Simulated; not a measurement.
Reactions of CH5BF2OSi (`COB(F)[SiH2]F`).

Gas-phase electronic energies from the program, PBE0-D4/def2-TZVP geometries. CCSD(T)/CBS adds triple-zeta CCSD(T) − MP2 to the extrapolated MP2 energy (def2 sets, frozen cores). This one scheme is used for every species. Functionals use def2-TZVPP. B3LYP here is the variant with VWN-RPA as its local correlation; programs differ in this. For Br, Ge outer-core shells are correlated without core-valence functions, which leaves a few kJ/mol of doubt a bond. Scalar relativity is left out up to krypton. Each species was taken in one conformer, which may not be the lowest. Close contacts that the SMILES don't draw, and that count in the energies: S···Al 2.50 Å in `[CH3][AlH][CH2]S`.

| reaction | B3LYP-D4 (kcal/mol) | r2SCAN-D4 (kcal/mol) | CCSD/CBS(def2) (kcal/mol) |
| --- | --- | --- | --- |
| `COB(F)[SiH2]F` + `[GeH3][Br]` → `COB(F)Br` + `F[SiH2][GeH3]` | -5.9 | -7.6 | -7.2 |
| `COB(F)[SiH2]F` + `[CH3][Al]([NH2])[OH]` → `COB(N)F` + `[CH3][Al]([OH])[SiH2]F` | -7.1 | -7.6 | -7.0 |
| `COB(F)[SiH2]F` + H₂S → `COB(F)S` + `F[SiH3]` | -19.7 | -20.8 | -20.7 |
| `COB(F)[SiH2]F` + `BN` → `BN[SiH2]F` + `COBF` | -19.8 | -19.6 | -22.3 |
| `COB(F)[SiH2]F` + `BNC` → `BN(C)[SiH2]F` + `COBF` | -18.8 | -18.5 | -21.0 |
| `COB(F)[SiH2]F` + `[AlH2][SH]` → `F[SiH2][S][AlH2]` + `COBF` | -23.1 | -24.1 | -24.8 |
| `COB(F)[SiH2]F` + `NC[SiH3]` → `F[SiH2]NC[SiH3]` + `COBF` | -23.5 | -22.9 | -24.4 |
| `COB(F)[SiH2]F` + `OCO` → `OCO[SiH2]F` + `COBF` | -32.2 | -31.8 | -33.6 |
| `COB(F)[SiH2]F` + `[CH3][AlH][CH2]S` → `[CH3][AlH][CH2][SiH2]F` + `COB(F)S` | -34.0 | -34.5 | -36.0 |
| `COB(F)[SiH2]F` + `N[SiH](O)O` → `O[SiH](O)N[SiH2]F` + `COBF` | -25.9 | -25.7 | -27.1 |

(1) Give the CCSD(T)/CBS values in the same order. (Best estimate.)

Largest T1 diagnostic: 0.013, for `COB(F)[SiH2]F`.

Results:

(1) The program gave: -7.6, -6.6, -20.6, -21.7, -20.8, -24.8, -24.2, -32.9, -35.2, -26.8 kcal/mol.

Wall-clock times of runs on species here (3 to 13 atoms): PBE0-D4/def2-TZVPP single point (25 runs), 0.25 to 14 s each on 2 to 4 threads, plus one NVIDIA H100 GPU for one of the runs; PBE0-D4/def2-TZVP vibrational analysis (16 runs), 2.9 s to 3.6 min each on 2 to 4 threads. They ran on various AMD EPYC, Arm Neoverse and Intel Xeon processors (where recorded). Some hosts and some GPUs were shared, so the times are rough. The program was a development build.
